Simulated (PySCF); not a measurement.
Compound: C₇H₁₃FO₂.
Geometry (PBE0-D3(BJ)/def2-SVP, Å), atoms numbered from 1 in this order:
```xyz
23
C7H13FO2 angstrom
C      2.7843    0.8692   -0.0961
C      2.0632   -0.4660   -0.0258
C      0.5909   -0.3311    0.3058
C     -0.1165   -1.6704    0.4181
O     -1.4985   -1.4997    0.5913
C     -2.0554   -0.8117   -0.4980
C     -1.4093    0.5557   -0.6544
C     -1.8364    1.5154    0.4475
F     -3.1857    1.7456    0.3299
O     -0.0063    0.4473   -0.7204
H      2.7520    1.3924    0.8731
H      3.8413    0.7389   -0.3713
H      2.3112    1.5201   -0.8448
H      2.1447   -0.9901   -0.9933
H      2.5301   -1.1196    0.7304
H      0.4863    0.1931    1.2784
H      0.2580   -2.2317    1.2871
H      0.0879   -2.2668   -0.4958
H     -3.1319   -0.6966   -0.3081
H     -1.9189   -1.3915   -1.4326
H     -1.7287    0.9954   -1.6134
H     -1.2909    2.4677    0.3446
H     -1.6419    1.0897    1.4452
```

Theory: PySCF 2.14.0, PBE0-D3(BJ)/def2-SVP geometry optimisation, gas phase.

Take the most abundant isotopes and a rigid rotor. The values belong to one conformer with, in the numbering `[CH3:1][CH2:2][C@@H:3]1[CH2:4][O:5][CH2:6][C@@H:7]([CH2:8][F:9])[O:10]1`, C1–C2–C3–C4 -178°, C6–C7–C8–F9 -65°, C2–C3–C4–O5 -174°, C3–C4–O5–C6 60°, C4–O5–C6–C7 -59°, O5–C6–C7–C8 -72°.

Give the principal moments of inertia and the rotational constants in MHz.

Ia = 238.98, Ib = 565.98, Ic = 721.06 u·Å²; 505379 MHz·u·Å²/I gives A = 2115, B = 892.9, C = 700.9 MHz.

Classify the top.

An asymmetric top. Ray's parameter κ = (2B − A − C)/(A − C) = -0.728; −1 is the prolate and +1 the oblate limit.

What does the inertial defect say?

Not planar: Δ = Ic − Ia − Ib = -83.91 u·Å². For a rigid frame Δ = −2 Σ m c², so Σ m c² = 41.96 u·Å² lies off the ab plane: 14.46 from hydrogen and 27.49 from heavier atoms. The atom farthest from that plane is 1.62 Å away.

List the rotational levels J(Ka,Kc) to J = 4 (MHz).

Above 0(0,0):
J = 1: 1(0,1) 1594, 1(1,1) 2816, 1(1,0) 3008
J = 2: 2(0,2) 4761, 2(1,2) 5811, 2(1,1) 6387, 2(2,1) 10053, 2(2,0) 10074
J = 3: 3(0,3) 9460, 3(1,3) 10292, 3(1,2) 11443, 3(2,2) 14834, 3(2,1) 14937, 3(3,1) 21435, 3(3,0) 21437
J = 4: 4(0,4) 15640, 4(1,4) 16245, 4(1,3) 18156, 4(2,3) 21193, 4(2,2) 21491, 4(3,2) 27849, 4(3,1) 27858, 4(4,1) 37039, 4(4,0) 37039
The levels of one J sum to (2J + 1)J(J + 1)(A + B + C)/3.

Predict some low-J microwave lines.

The dipole components are |μa| = 1.81 D, |μb| = 0.10 D, |μc| = 0.05 D. The squared components, which scale the intensities, stand as 1.00 : 0.00 : 0.00 (a : b : c). Some lines, for components of 0.1 D or more:

```tsv
type	branch	J(Ka,Kc)	MHz	lower level (cm⁻¹)
a	Q	2(1,1) ← 2(1,2)	576	0.194
a	Q	3(1,2) ← 3(1,3)	1151	0.343
a	R	1(0,1) ← 0(0,0)	1594	0.000
a	R	2(1,2) ← 1(1,1)	2996	0.094
a	R	2(0,2) ← 1(0,1)	3167	0.053
a	R	2(1,1) ← 1(1,0)	3380	0.100
a	R	3(1,3) ← 2(1,2)	4481	0.194
a	R	3(0,3) ← 2(0,2)	4699	0.159
a	R	3(2,2) ← 2(2,1)	4781	0.335
a	R	3(2,1) ← 2(2,0)	4863	0.336
a	R	3(1,2) ← 2(1,1)	5056	0.213
```

Estimate the classical rotational partition function at 10 K, 50 K and 100 K.

Point group C1, symmetry number σ = 1; q = (√π/σ)·√((kT/h)³/(ABC)), k/h = 20836.6 MHz/K: 4630 at 10 K, 51800 at 50 K, 147000 at 100 K.

Not checked by PBE0-D3(BJ)/def2-SVP frequencies. These are rigid-rotor constants of the computed structure; measured ground-state constants (B0) also hold zero-point vibration. A rigid rotor knows nothing of internal rotation, which can split or shift real lines.

Hardware: an x86-64 server with one thread, on a shared host. Cost: 3.6 min wall. This is the geometry optimisation.
